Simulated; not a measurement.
`[SiH3]OC[SiH2]S` and `[F][AlH][CH2][SiH2]S` differ in one atom or group.

PBE0-D4/def2-TZVP geometries, multiplicity 1. Each molecule was computed in one conformer, which needn't be the lowest.

| property | `[SiH3]OC[SiH2]S` |
| --- | --- |
| HOMO–LUMO gap (B3LYP/def2-TZVPP) / eV | 6.78 |
| HOMO energy (PBE0/def2-TZVPP) / eV | -7.36 |
| size of the dipole moment (ωB97M-V/def2-TZVPP) / D | 1.66 |
| size of the dipole moment (PBE/def2-TZVPP) / D | 1.61 |
| HOMO–LUMO gap (ωB97M-V/def2-TZVPP) / eV | 11.13 |
| size of the dipole moment (B3LYP/def2-TZVPP) / D | 1.68 |

**Question.** What does the change do to each property? (Best estimate.)

**Answer.** Computed: 
```tsv
property	`[F][AlH][CH2][SiH2]S`	shift
HOMO–LUMO gap (B3LYP/def2-TZVPP) / eV	6.80	0.02
HOMO energy (PBE0/def2-TZVPP) / eV	-7.74	-0.38
size of the dipole moment (ωB97M-V/def2-TZVPP) / D	3.01	1.35
size of the dipole moment (PBE/def2-TZVPP) / D	2.90	1.29
HOMO–LUMO gap (ωB97M-V/def2-TZVPP) / eV	11.13	0.00
size of the dipole moment (B3LYP/def2-TZVPP) / D	3.00	1.32
```

Dipoles are sizes alone; their direction can turn.

B3LYP here is the variant with VWN-RPA as its local correlation; programs differ in this.

Positive LUMOs are unbound, so they and the gaps depend on the basis.

Wall times of runs on species here (11 to 13 atoms): PBE0-D4/def2-TZVPP single point (2 runs), 2.9 to 6 s each; wB97M-V/def2-TZVPP single point (2 runs), 9 to 21 s each; PBE0-D4/def2-TZVP relaxation (2 runs), 37 to 72 s each; PBE0-D4/def2-TZVP vibrational analysis, 4.9 min. They ran on 4 threads of Intel Xeon Platinum 8488C (where recorded). Some hosts were shared with other jobs. The program was a development build.
